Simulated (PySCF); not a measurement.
C₂H₄O₂Si, SMILES C#C[SiH](O)O, singlet (PBE0/def2-SVP optimised geometry):

```
9

Si    -1.799    -0.765     0.000
O     -2.274     0.823     0.000
O     -2.387    -1.589    -1.305
C      0.044    -0.765     0.000
C      1.262    -0.752     0.003
H     -2.338    -1.475     1.177
H     -1.570     1.475    -0.058
H     -2.124    -1.281    -2.177
H      2.338    -0.747     0.007
```

Level of theory: PBE0/def2-TZVP in PySCF.

Question: What are the frontier orbital energies and the dipole moment?

Answer: HOMO-2 -9.24 eV, HOMO-1 -8.55 eV, HOMO -8.49 eV, LUMO -0.42 eV, LUMO+1 -0.27 eV; dipole moment 2.84 D.

On the same geometry PBE/def2-TZVP (PySCF 2.14.0) gives HOMO-2 -7.59 eV, HOMO-1 -7.29 eV, HOMO -7.17 eV, LUMO -1.35 eV, LUMO+1 -1.22 eV; dipole moment 2.72 D.

Meta-Löwdin charges at PBE0/def2-TZVP: Si1 1.21, O2 -0.76, O3 -0.75, C4 -0.34, C5 -0.15, H6 -0.11, H7 0.36, H8 0.36, H9 0.18.
